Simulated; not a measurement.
Ionisation ladder of polonium, from Po XXIII to Po XLIV. Each ion is in the ground configuration listed by NIST, and IE = E(next ion) - E(this ion). All-electron calculation, non-relativistic Kohn-Sham, LDA (Slater exchange, Perdew-Wang correlation), spin-unpolarised, spherical densities, point nucleus; relativity is left out, which matters for an element this heavy. Program: a radial shooting solver on a logarithmic mesh with Libxc functionals.

\begin{tabular}{lrrrrrr}
species & configuration & E (hartree) & IE, Delta-SCF (eV) & IE, NIST (eV) & kind & error (eV) \\ \hline
Po XXIII & [Kr] 4d10 4f14 5s2 & -20485.0768 & 605.58 & 670 & theory & -64.4 \\
Po XXIV & [Kr] 4d10 4f14 5s1 & -20462.8222 & 633.45 & 700 & theory & -66.6 \\
Po XXV & [Kr] 4d10 4f14 & -20439.5435 & 798.81 & 740 & theory & +58.8 \\
Po XXVI & [Kr] 4d10 4f13 & -20410.1877 & 851.32 & 800 & theory & +51.3 \\
Po XXVII & [Kr] 4d10 4f12 & -20378.9023 & 904.99 & 870 & theory & +35.0 \\
Po XXVIII & [Kr] 4d10 4f11 & -20345.6446 & 959.81 & 930 & theory & +29.8 \\
Po XXIX & [Kr] 4d10 4f10 & -20310.3723 & 1015.8 & 990 & theory & +25.8 \\
Po XXX & [Kr] 4d10 4f9 & -20273.0441 & 1072.8 & 1060 & theory & +12.8 \\
Po XXXI & [Kr] 4d10 4f8 & -20233.6191 & 1131.0 & 1120 & theory & +11.0 \\
Po XXXII & [Kr] 4d10 4f7 & -20192.0569 & 1190.2 & 1180 & theory & +10.2 \\
Po XXXIII & [Kr] 4d10 4f6 & -20148.3176 & 1250.5 & 1250 & theory & +0.5 \\
Po XXXIV & [Kr] 4d10 4f5 & -20102.3619 & 1311.9 & 1320 & theory & -8.1 \\
Po XXXV & [Kr] 4d10 4f4 & -20054.1508 & 1374.3 & 1380 & theory & -5.7 \\
Po XXXVI & [Kr] 4d10 4f3 & -20003.6459 & 1437.8 & 1440 & theory & -2.2 \\
Po XXXVII & [Kr] 4d10 4f2 & -19950.8091 & 1502.2 & 1510 & theory & -7.8 \\
Po XXXVIII & [Kr] 4d10 4f1 & -19895.6028 & 1567.7 & 1570 & theory & -2.3 \\
Po XXXIX & [Kr] 4d10 & -19837.9896 & 1876.6 & 1865 & theory & +11.6 \\
Po XL & [Kr] 4d9 & -19769.0275 & 1938.4 & 1923 & theory & +15.4 \\
Po XLI & [Kr] 4d8 & -19697.7943 & 2000.7 & 1986 & theory & +14.7 \\
Po XLII & [Kr] 4d7 & -19624.2687 & 2063.7 & 2052 & theory & +11.7 \\
Po XLIII & [Kr] 4d6 & -19548.4297 & 2127.2 & 2115 & theory & +12.2 \\
Po XLIV & [Kr] 4d5 & -19470.2565 & 2191.3 & 2177 & theory & +14.3 \\
\end{tabular}

Reference values: NIST Atomic Spectra Database (exp. = measured, semi-emp. = semi-empirical, theory = theoretical value adopted there). The ionisation energy per charge of the ion left behind rises most, in proportion, at Po XXV ([Kr] 4d10 4f14), from 26.394 to 31.952 eV. Relativity is left out here, which matters for elements this heavy. Spin polarisation and multiplet splitting are left out, so open shells lie too high by an amount that depends on their filling.

Beside tabulated values, note that spin-unpolarised runs miss the spin-polarisation part of the exchange energy of open shells.

Run times: 23 timed runs behind this took 0.07 to 0.09 s of wall time each (median 0.08 s), on one thread (processor not recorded).
